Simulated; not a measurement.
The numbers below are computed, except where a source is named.
All-electron atom: Am76+ in [Ar] 3d1. Level of theory: scalar-relativistic Kohn-Sham, PBE, spin-polarised, spherical densities, finite nucleus; open shells are filled with parallel spins first (spin-orbit coupling, left out, can overturn this in heavy ions); Fermi nuclear charge, rms radius 5.9048 fm (a radial shooting solver on a logarithmic mesh with Libxc functionals).

Unscreened Slater integrals over Kohn-Sham orbitals (cm^-1). They are taken over the spin-up orbitals.

integral,value
"F0(3d,3d)",1626400
"F2(3d,3d)",843430
"F4(3d,3d)",546350
"F0(3d,3p)",1512100
"F2(3d,3p)",724090
"G1(3d,3p)",765230
"G3(3d,3p)",515370
"F0(3d,3s)",1528000
"G2(3d,3s)",630350
"F0(3d,2p)",2052000
"F2(3d,2p)",629250
"G1(3d,2p)",598910
"G3(3d,2p)",344830
"F0(3p,3p)",1448700
"F2(3p,3p)",719290
"F0(3p,3s)",1458400
"G1(3p,3s)",948620
"F0(3p,2p)",1922000
"F2(3p,2p)",496830
"G0(3p,2p)",202300
"G2(3p,2p)",223520
"F0(3s,3s)",1472000
"F0(3s,2p)",1919100
"G1(3s,2p)",205470
"F0(2p,2p)",3935700
"F2(2p,2p)",1846300

Derived for the open shells (J is the average intra-shell exchange parameter used in DFT+U). 3d: Racah B = F2/49 - 5 F4/441 = 11020 cm^-1, C = 35 F4/441 = 43360 cm^-1, C/B = 3.94, F4/F2 = 0.648, J = (F2 + F4)/14 = 99270 cm^-1.

Run time: the run behind this took 0.13 s of wall time on one thread (processor not recorded).
